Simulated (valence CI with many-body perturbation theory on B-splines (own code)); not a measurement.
**Basis-set convergence for Ts XIV**

Calculated by configuration interaction combined with many-body perturbation theory (CI+MBPT): four valence electrons over a frozen Dirac-Fock core [Rn] 5f14, radial functions for each j: 7 s, 7 p, 8 d, 6 f, 4 g, 1 h, with the one-electron correlation potential Σ1 (screened to all orders), the two-electron term Σ2, the three-electron term Σ3, Breit, model QED; selected single and double excitations, second order for the rest, scaled by the run's own slope (own B-spline code, finite nucleus).

No measured spectrum was set against this ion. As an estimate, terms of the open shell hold to 2 to 4 % of their energy, and close levels can change places. Only levels of the ground parity were solved; by the run's estimate the other parity begins above the list, which can be wrong where configurations are misplaced. The start configuration was taken from a lighter ion of the sequence.

The reference run has the lowest level (6d3/2^4) J=0 and an ionisation energy of 229.522 eV. Its largest variational space holds 20000 state functions.

Levels are named by their leading jj configuration (3d3/2^4 stands for four electrons in 3d with j = 3/2), which in mixed levels can hold well under half, so a name can repeat and another be missing. Letters in brackets count levels of one name in rising energy.

Changed runs:
A. basis 6 s, 6 p, 5 d, 5 f, 1 g
B. basis 5 s, 5 p, 4 d, 4 f

Excitation energies of the reference run in cm⁻¹, and shifts in cm⁻¹:

```csv
Level,Reference,A,B
(6d3/2^3 6d5/2) J=1,55447,-219,-468
(6d3/2^3 6d5/2) J=4,71264,+19,+728
(6d3/2^3 6d5/2) J=2,71933,-97,+411
(6d3/2^3 6d5/2) J=3,76396,-26,+778
(6d3/2^2 6d5/2^2) J=0 [a],122340,-235,-457
(6d3/2^2 6d5/2^2) J=2 [a],122752,-202,+117
(6d3/2^2 6d5/2^2) J=4 [a],126414,-190,+153
(6d3/2^2 6d5/2^2) J=3 [a],127494,-215,+213
(6d3/2^2 6d5/2^2) J=5,133681,-68,+925
(6d3/2^2 6d5/2^2) J=1,136337,-129,+567
(6d3/2^2 6d5/2^2) J=6,138358,+25,+1350
(6d3/2^2 6d5/2^2) J=3 [b],141686,-26,+1257
Ionisation energy (eV),229.522,-0.067,-0.140
```

Timing: 3 timed runs behind this needed 58 to 92 s of wall time each, on one thread of Arm Neoverse V2. The hosts were shared with other jobs, which can slow a run.
